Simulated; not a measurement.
`CO[SiH2]N[SiH2]Cl` + `FC[BH][AlH2]` → `CO[SiH2][BH][AlH2]` + `FCN[SiH2]Cl`  (redistribution)

Gas-phase electronic energies from the program, PBE0-D4/def2-TZVP geometries. CCSD(T)/CBS is the MP2 limit (def2-TZVPP, def2-QZVPP) plus CCSD(T) − MP2 in def2-TZVPP, frozen cores. Functionals use def2-TZVPP. B3LYP here is the variant with VWN-RPA as its local correlation; programs differ in this. One conformer a species, not always the lowest. Close contacts that the SMILES don't draw, and that count in the energies: Al···F 2.14 Å in `FC[BH][AlH2]`.

```csv
level,ΔE (kJ/mol),difference from CCSD(T)/CBS
PBE-D4,130.4,-18.7
r2SCAN-D4,147.2,-1.9
PBE0-D4,133.9,-15.2
B3LYP-D4,143.9,-5.2
ωB97X-V,143.2,-5.9
ωB97M-V,155.0,5.9
B2PLYP,144.9,-4.2
PBE,125.4,-23.7
r2SCAN,145.7,-3.4
PBE0,129.5,-19.6
B3LYP,136.0,-13.1
HF/def2-TZVPP,136.7,-12.4
MP2/def2-TZVPP,154.5,5.4
SCS-MP2/def2-TZVPP,149.9,0.8
CCSD/def2-TZVPP,143.0,-6.1
CCSD(T)/def2-TZVPP,144.9,-4.2
HF/def2-QZVPP,138.2,-10.9
MP2/def2-QZVPP,157.4,8.3
SCS-MP2/def2-QZVPP,152.7,3.6
HF/CBS(def2),138.4,-10.7
MP2/CBS(def2),158.7,9.6
CCSD/CBS(def2),147.1,-2.0
CCSD(T)/CBS,149.1,0
```

Largest T1 diagnostic among the species: 0.013.

The D4 term adds +7.9 kJ/mol with B3LYP and +4.5 kJ/mol with PBE0; it sums over pairs of atoms, weighted by their polarisabilities, and B3LYP, whose exchange is more repulsive, gets the larger term. From PBE to PBE0 (25 % exact exchange), in def2-TZVPP and without D4, ΔE moves by +4.1 kJ/mol.

CCSD(T)/CBS has its own doubt, a few kJ/mol and more with outer-core shells, so smaller differences from it don't rank the levels.

Wall-clock times of runs on species here (9 to 14 atoms): PBE-D4/def2-TZVPP single point (4 runs), 2.4 to 3.6 s each on 2 to 4 threads, plus one NVIDIA H100 GPU for one of the runs; CCSD(T)/def2-TZVPP single point (4 runs), 8.5 s to 3 min each on 2 to 4 threads, plus one NVIDIA H100 GPU for one of the runs. They ran on various AMD EPYC and Arm Neoverse processors. The hosts and some GPUs were shared with other jobs. The program was a development build.
